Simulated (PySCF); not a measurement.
# Excitation energy of Ra by level of theory

Ra [Rn] 7s2 (1S) → Ra [Rn] 6d2 (3F), as a difference of total energies. Computed with PySCF 2.14 in ANO-RCC-VTZP (9s8p5d3f2g, 97 functions), with scalar relativity by spin-free X2C-1e. Correlated levels: valence: [Rn] frozen. The calculations carry no spin-orbit coupling.

| method | excitation energy (eV) |
| --- | --- |
| UHF | 3.383 |
| MP2 (valence) | 3.720 |
| SCS-MP2 (valence) | 3.848 |
| CCSD (valence) | 3.847 |

Problem. How much does correlation contribute at MP2 (valence)?

Solution. 3.720 − (3.383) = 0.337 eV, measured against UHF.

A first-order spin-orbit estimate (lowest level to lowest level, LS coupling) adds -0.139 eV.

With two correlated electrons CCSD is exact in that space.
